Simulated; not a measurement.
The numbers below are computed, except where a source is named.
All-electron atom: the uranium ion U84+ in [He] 2s2 2p4 (the NIST ground configuration). Level of theory: Dirac Kohn-Sham, BLYP, spin-unpolarised, spherical densities, finite nucleus; open shells fill j = l - 1/2 first; Fermi nuclear charge, rms radius 5.8571 fm (a radial shooting solver on a logarithmic mesh with Libxc functionals).

Unscreened Slater integrals over Kohn-Sham orbitals (hartree). Large and small components are both included. Empty in this configuration: 3s1/2.

integral           value
F0(2p3/2,2p3/2)   16.752
F2(2p3/2,2p3/2)   7.9747
F0(2p3/2,2p1/2)   18.300
G2(2p3/2,2p1/2)   7.5335
F0(2p3/2,2s1/2)   16.441
G1(2p3/2,2s1/2)   9.2950
F0(2p3/2,1s1/2)   22.827
G1(2p3/2,1s1/2)   3.7123
F0(2p3/2,3s1/2)   8.6674
G1(2p3/2,3s1/2)  0.91160
F0(2p1/2,2p1/2)   20.568
F0(2p1/2,2s1/2)   17.963
G1(2p1/2,2s1/2)   8.8009
F0(2p1/2,1s1/2)   28.934
G1(2p1/2,1s1/2)   4.6055
F0(2p1/2,3s1/2)   9.0105
G1(2p1/2,3s1/2)  0.93682
F0(2s1/2,2s1/2)   16.439
F0(2s1/2,1s1/2)   24.202
G0(2s1/2,1s1/2)   3.2511
F0(2s1/2,3s1/2)   8.6771
G0(2s1/2,3s1/2)  0.88808
F0(1s1/2,1s1/2)   70.438
F0(1s1/2,3s1/2)   10.588
G0(1s1/2,3s1/2)  0.78617
F0(3s1/2,3s1/2)   6.6695

Time and hardware: the calculation behind this took 0.04 s of wall time on one thread (processor not recorded).
